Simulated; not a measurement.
Kr, 36 electrons, occupied as [Kr].

Calculated with a radial shooting solver on a logarithmic mesh with Libxc functionals: non-relativistic Kohn-Sham, exchange-only LDA, spin-polarised, spherical densities, point nucleus.

Energy parts (eV):
total: -74746.034
kinetic: 74746.034
electron-nucleus: -178931.973
Hartree: 31847.542
exchange: -2407.637

Orbitals (lengths in bohr, moments of r in powers of bohr; r(max) is where P^2 peaks):
| orbital | occ. | eigenvalue (eV) | r(max) |
|---|---|---|---|
| 1s | 2 | -13874.79 | 0.02808 |
| 2s | 2 | -1801.766 | 0.1584 |
| 2p | 6 | -1631.140 | 0.1251 |
| 3s | 2 | -251.7744 | 0.4776 |
| 3p | 6 | -191.1382 | 0.4677 |
| 3d | 10 | -81.9763 | 0.4096 |
| 4s | 2 | -20.9956 | 1.361 |
| 4p | 6 | -8.1600 | 1.557 |

The highest occupied level is 4p at -8.160 eV. Summed over all electrons, <r^2> = 40.31 bohr^2, which gives a Langevin (diamagnetic) susceptibility term of -31.9 x 10^-6 cm^3/mol.

The run behind this took 0.15 s of wall time on one thread (processor not recorded).
